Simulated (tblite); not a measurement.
Species: C₇H₆S.
Bonds: C1–C2, C2–C3 (triple), C3–C4, C4–C5 (aromatic), C5–C6 (aromatic), C6–C7 (aromatic), C7–S8 (aromatic), C4–S8 (aromatic). Hydrogens: H9, H10, H11 on C1; H12 on C5; H13 on C6; H14 on C7.

Computed with GFN2-xTB (tblite), gas phase: Langevin dynamics at 300 K from the optimised GFN2-xTB geometry, time step 0.5 fs, friction 0.01 fs⁻¹, 2000 steps. The instantaneous temperature is 2·E(kin)/(3Nk) with all 3N coordinates.

```tsv
t (fs)	T (K)	E(pot) above start (eV)	C1–C2 (Å)	C2≡C3 (Å)	C3–C4 (Å)	C4–C5 (Å)	C5–C6 (Å)	C1–H9 (Å)
0	232	0.000	1.443	1.205	1.398	1.368	1.409	1.090
50	207	0.263	1.443	1.211	1.432	1.372	1.421	1.083
100	318	0.266	1.435	1.183	1.457	1.366	1.471	1.101
150	274	0.369	1.469	1.201	1.385	1.385	1.426	1.079
200	330	0.479	1.458	1.227	1.409	1.383	1.400	1.112
250	285	0.481	1.419	1.179	1.408	1.357	1.395	1.052
300	265	0.401	1.463	1.230	1.356	1.404	1.393	1.105
350	338	0.625	1.476	1.207	1.386	1.394	1.416	1.159
400	376	0.555	1.440	1.215	1.377	1.353	1.428	1.035
450	417	0.570	1.443	1.210	1.471	1.343	1.382	1.141
500	210	0.824	1.443	1.205	1.389	1.361	1.363	1.053
550	329	0.549	1.405	1.210	1.408	1.390	1.399	1.060
600	276	0.726	1.445	1.193	1.456	1.382	1.379	1.103
650	397	0.490	1.438	1.224	1.339	1.375	1.425	1.075
700	200	0.479	1.495	1.181	1.352	1.377	1.389	1.130
750	360	0.375	1.442	1.236	1.400	1.331	1.431	1.051
800	367	0.449	1.484	1.198	1.407	1.375	1.428	1.132
850	429	0.520	1.443	1.211	1.407	1.403	1.470	1.110
900	378	0.581	1.447	1.218	1.420	1.359	1.385	1.053
950	345	0.614	1.452	1.192	1.396	1.388	1.409	1.144
1000	382	0.502	1.493	1.212	1.352	1.428	1.381	1.047
```

Task: From 500 fs on, how do temperature and potential energy compare with equipartition?

Result: The mean temperature of these 11 frames is 334 K against the target 300 K, and the mean potential energy 0.56 eV against 36 × kT/2 = 0.47 eV for 36 classical harmonic modes. For 14 atoms in a canonical ensemble the temperature itself scatters by T·√(2/(3N)) = 65 K; here its standard deviation is 71 K. The whole run lasts only 10 friction times of 100 fs, so these averages carry a wide statistical error.

Task: What are the kinetic and total energies of the listed frame with the highest potential energy?

Result: The one at 500 fs, 0.824 eV above the start. Its kinetic energy is 3NkT/2 = 0.381 eV at 210 K, so the sum is 1.20 eV; over the listed frames the sum runs from 0.42 to 1.32 eV, since the thermostat adds and removes energy.

Task: How much do the listed bonds fluctuate from 500 fs on?

Result: 
| bond | at the start (Å) | mean (Å) | standard deviation (Å) |
| --- | --- | --- | --- |
| C1–C2 | 1.443 | 1.453 | 0.026 |
| C2≡C3 | 1.205 | 1.207 | 0.015 |
| C3–C4 | 1.398 | 1.393 | 0.033 |
| C4–C5 | 1.368 | 1.379 | 0.024 |
| C5–C6 | 1.409 | 1.405 | 0.030 |
| C1–H9 | 1.090 | 1.087 | 0.036 |

The motion is classical and holds no zero-point motion.

What follows is the cost of the whole dynamics run. Time: 59 s wall, 40 s CPU; peak memory 0.19 GiB. Hardware: Intel Xeon at 2.50 GHz, one thread, on a shared host.
